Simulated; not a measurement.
A geometry optimisation was started from the structure below. C2H9NSi2, drawn as CC[Si@H]1N[SiH2]1.

```xyz
14

C     -2.0593     0.3239     0.0626
N      1.4285     1.1499     0.0027
Si     2.4817    -0.2922     0.1820
Si     0.5427    -0.1406    -0.8769
C     -0.9483    -0.7166     0.1032
H     -2.9312    -0.0429     0.6439
H     -2.3823     0.5040    -0.9850
H     -1.7118     1.2792     0.5109
H      0.9473     1.2835     0.9200
H      2.4484    -0.7956     1.5635
H      3.6931    -0.1581    -0.6404
H      0.4515     0.1727    -2.3104
H     -0.6448    -0.8977     1.1559
H     -1.3154    -1.6696    -0.3321
```
Charge 0, spin multiplicity 1.

**Question.** What does the optimisation end at, by PBE0/def2-TZVP, restricted?

**Answer.** After 13 energy evaluations the energy has fallen by 14.9 kcal/mol and the intended bonds are there. The end point (C1): minimum.

Final geometry:
Bond lengths (Å): C1–C5 1.528, C1–H6 1.093, C1–H7 1.093, C1–H8 1.093, N2–Si3 1.733, N2–Si4 1.732, N2–H9 1.005, Si3–Si4 2.234, Si3–H10 1.489, Si3–H11 1.489, Si4–C5 1.873, Si4–H12 1.493, C5–H13 1.094, C5–H14 1.096; angles (°): C5–C1–H6 111.5, C5–C1–H7 111.5, C5–C1–H8 111.4, H6–C1–H7 107.4, H6–C1–H8 107.4, H7–C1–H8 107.5, Si3–N2–Si4 80.3, Si3–N2–H9 139.0, Si4–N2–H9 140.2, N2–Si3–Si4 49.8, N2–Si3–H10 116.7, N2–Si3–H11 117.2, Si4–Si3–H10 125.2, Si4–Si3–H11 124.8, H10–Si3–H11 108.6, N2–Si4–Si3 49.9, N2–Si4–C5 118.5, N2–Si4–H12 115.7, Si3–Si4–C5 127.3, Si3–Si4–H12 122.0, C5–Si4–H12 109.0, C1–C5–Si4 113.1, C1–C5–H13 110.8, C1–C5–H14 110.3, Si4–C5–H13 108.4, Si4–C5–H14 107.5, H13–C5–H14 106.4.

Bonds are judged by distance (1.2 times the sum of covalent radii, 1.32 for bridging hydrogen, 1.5 where pieces are held stiffly; atoms across a flat four-ring of two O, N, S or halogen bridges, and doubly bridged s-block atoms, are not joined).
